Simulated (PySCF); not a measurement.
Magnetic shielding above rings: a mixed set.

Probes without a nucleus sit at each ring's centroid and 1 Å off its mean plane on both sides; NICS is minus the shielding there, NICSzz its component along the normal. Level: GIAO PBE0/pcSseg-1 (PySCF, non-relativistic, gas phase) on the GFN2-xTB geometries, one conformer each. Atom numbers follow the mapped SMILES.

Question: Order these rings by mean NICS(1)zz, lowest (most negative) first (ppm).
A. ring C3–P4–C5–C8–S9 in `[CH:1]#[C:2][c:3]1[p:4][c:5]([C:6]#[N:7])[cH:8][s:9]1`
B. ring C3–C4–N5–O6–C7 in `[F:1][CH2:2][c:3]1[cH:4][n:5][o:6][cH:7]1`
C. ring N2–C3–C4–Si5 in `[CH3:1][N:2]1[CH2:3][CH2:4][Si@@:5]1([NH2:6])[CH2:7][CH2:8][NH2:9]`
D. ring Si2–S3–Si4–Si6 in `[NH2:1][Si@@H:2]1[S:3][Si@@H:4]([SiH3:5])[Si@H:6]1[NH:7][SiH3:8]`
E. ring C5–C6–C7–C8–S9 in `[CH3:1][P:2]([CH3:3])(=[O:4])[c:5]1[cH:6][cH:7][cH:8][s:9]1`
F. ring C5–C6–C7–N8–C9–C10 in `[CH2:1]=[C:2]([CH3:3])[P-:4][c:5]1[cH:6][cH:7][n:8][cH:9][cH:10]1` (charge -1)

Answer: B (-28.4), E (-26.7), A (-22.7), F (-11.2), C (0.4), D (6.1).

```json
{"SMILES": "FCc1cnoc1", "ring": "5-membered ring with N and O; formal bonds all aromatic", "NICS(0)": "-11.9", "NICS(1)": "-11.4", "NICS(1)zz": "-28.4", "HOMA": "0.66", "rms pucker (Å)": "0.00", "ring atoms with four or more neighbours": "0"}
{"SMILES": "CP(C)(=O)c1cccs1", "ring": "5-membered ring with S; formal bonds all aromatic", "NICS(0)": "-12.2", "NICS(1)": "-11.4", "NICS(1)zz": "-26.7", "HOMA": "0.81", "rms pucker (Å)": "0.00", "ring atoms with four or more neighbours": "0"}
{"SMILES": "C#Cc1pc(C#N)cs1", "ring": "5-membered ring with P and S; formal bonds all aromatic", "NICS(0)": "-11.8", "NICS(1)": "-10.9", "NICS(1)zz": "-22.7", "HOMA": "0.68", "rms pucker (Å)": "0.00", "ring atoms with four or more neighbours": "0"}
{"SMILES": "C=C(C)[P-]c1ccncc1", "ring": "6-membered ring with N; formal bonds all aromatic", "NICS(0)": "-0.7", "NICS(1)": "-5.4", "NICS(1)zz": "-11.2", "HOMA": "0.91", "rms pucker (Å)": "0.01", "ring atoms with four or more neighbours": "0"}
{"SMILES": "CN1CC[Si@@]1(N)CCN", "ring": "4-membered ring with N and Si; formal bonds all single", "NICS(0)": "-6.5", "NICS(1)": "-2.0", "NICS(1)zz": "0.4", "HOMA": "–", "rms pucker (Å)": "0.04", "ring atoms with four or more neighbours": "3"}
{"SMILES": "N[Si@@H]1S[Si@@H]([SiH3])[Si@H]1N[SiH3]", "ring": "4-membered ring with S and 3 Si; formal bonds all single", "NICS(0)": "-1.1", "NICS(1)": "-1.7", "NICS(1)zz": "6.1", "HOMA": "–", "rms pucker (Å)": "0.05", "ring atoms with four or more neighbours": "3"}
```

NICS(0) gives another order. The isotropic NICS(1) ties some rings at the printed digit and otherwise keeps the order. Over the 4 rings with a HOMA value its correlation coefficient with NICS(1)zz is 0.77. HOMA uses Krygowski's 1993 parameters; it is left out where a ring has a four-coordinate atom, a triple bond, no multiple bond or a kind of bond without parameters. NICS(1) and NICS(1)zz are means over the two faces.

Run times: 6 timed runs behind this (PBE0/pcSseg-1 NMR shielding; inputs of 11 to 24 atoms) needed 21 s to 2 min of wall time each (median 75 s), on one thread of various Arm Neoverse and Intel Xeon processors (where recorded). Some hosts were shared with other jobs, which can slow a run.
